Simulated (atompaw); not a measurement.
**Pseudopotential generation for francium: PAW (atompaw), LDA (PW92), scalar-relativistic.**

francium (Fr), PAW, made with atompaw 4.2.0.5 (LDA (PW92), scalar-relativistic). Core [Xe] 4f14 5d10, reference 6s2 6p6 6d0 7s0.5 7p0.5. Waves: 6s (bound): rc 3.00 bohr; 7s (bound): rc 3.00 bohr; 6p (bound): rc 2.65 bohr; 7p (bound): rc 3.00 bohr; 6d (bound, empty): rc 3.00 bohr; 6d channel at 0.45 Ry: rc 3.00 bohr. Local part: bessel scheme, radius 2.25 bohr. Core correction: smooth core density matched at 2.20 bohr. Augmentation charge: sinc compensation charge, radius 2.75 bohr; PAW radius 3.00 bohr; waves and projectors: custom rrkj gramschmidtortho.

All-electron outer shells of the reference configuration (LDA (PW92), scalar-relativistic, ld1.x):

| shell | level (eV) | outermost node (bohr) | outermost maximum (bohr) |
| --- | --- | --- | --- |
| 5p | -144.34 | 0.44 | 0.79 |
| 5d | -58.48 | 0.47 | 0.91 |
| 6s | -29.47 | 0.88 | 1.58 |
| 6p | -13.09 | 1.01 | 1.93 |
| 7s | -2.75 | 2.11 | 4.41 |
| 7p | -1.03 | 2.78 | 6.92 |
| 6d | -0.75 | 1.29 | 3.89 |

(1) Estimate the cutoffs (Ry, on a coarse ladder) from which the occupation-weighted sum of valence levels, in a spherical-Bessel basis at the reference potential, stays within 10 and 1 mRy of its value at 400 Ry.

(2) What does a ghost test show?

(3) Is the overlap operator S = 1 + Σ q|β⟩⟨β| positive definite (Bessel basis up to 400 Ry)?

## Answers

(1) 10 Ry and 15 Ry.

(2) No extra level below or beside the all-electron valence levels (s, p, d, f tested).

(3) Yes: its lowest eigenvalue is 0.07 (p channel).

The atompaw run behind this took 14 s of wall time on one thread (processor not recorded).
